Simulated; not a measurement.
Ac3+, 86 electrons, occupied as [Rn].

All-electron calculation, scalar-relativistic Kohn-Sham, PBEsol, spin-polarised, spherical densities, finite nucleus; Fermi nuclear charge, rms radius 5.6697 fm. Program: a radial shooting solver on a logarithmic mesh with Libxc functionals.

Energy parts (hartree):
part                       energy
total                 -25683.7855
kinetic                29778.7013
electron-nucleus      -64588.5308
Hartree                 9563.7131
exchange-correlation    -437.6691

Orbitals (lengths in bohr, moments of r in powers of bohr; <r^-3> diverges for s and p1/2; r(max) is where P^2 peaks; r(90%) holds 90 % of the orbital's charge):
\begin{tabular}{lrrrrrr}
orbital & occ. & eigenvalue (hartree) & r(max) & r(90%) & <r^-3> & <r^4> \\ \hline
1s & 2 & -3931.323 & 0.008621 & 0.0265 & - & 2.336e-07 \\
2s & 2 & -726.5247 & 0.05082 & 0.0939 & - & 0.00003250 \\
2p & 6 & -610.7101 & 0.04303 & 0.0909 & 41290 & 0.00002865 \\
3s & 2 & -181.7874 & 0.1436 & 0.228 & - & 0.001151 \\
3p & 6 & -149.3348 & 0.1455 & 0.238 & 9884 & 0.001340 \\
3d & 10 & -119.6233 & 0.1188 & 0.223 & 1131 & 0.001032 \\
4s & 2 & -45.76116 & 0.3205 & 0.483 & - & 0.02376 \\
4p & 6 & -35.13973 & 0.3409 & 0.524 & 2550 & 0.03257 \\
4d & 10 & -23.92984 & 0.3446 & 0.559 & 263.8 & 0.04161 \\
4f & 14 & -11.86662 & 0.3019 & 0.590 & 57.69 & 0.05184 \\
5s & 2 & -10.45252 & 0.6739 & 1.01 & - & 0.4571 \\
5p & 6 & -7.24171 & 0.7484 & 1.15 & 572.7 & 0.7577 \\
5d & 10 & -3.74982 & 0.8568 & 1.40 & 46.69 & 1.680 \\
6s & 2 & -2.28598 & 1.459 & 2.25 & - & 11.23 \\
6p & 6 & -1.51757 & 1.736 & 2.74 & 94.14 & 24.59 \\
\end{tabular}

The highest occupied level is 6p at -41.295 eV. The density falls to 0.001 e/bohr^3 at r = 3.68 bohr. The electron density at the nucleus is 5.302e+06 e/bohr^3 (large components only). Summed over all electrons, <r^2> = 51.98 bohr^2, which gives a Langevin (diamagnetic) susceptibility term of -41.2 x 10^-6 cm^3/mol. For comparison, the ionisation energy in NIST's Atomic Spectra Database is 45 eV (semi-empirical). In exact Kohn-Sham theory the highest level is minus the ionisation energy, but local and semilocal functionals leave it too shallow, through self-interaction and a potential that decays too fast; potentials with the right tail come closer.

Beside tabulated values, note that scalar-relativistic runs lack spin-orbit coupling.

Timing: the run behind this took 0.31 s of wall time on one thread (processor not recorded).
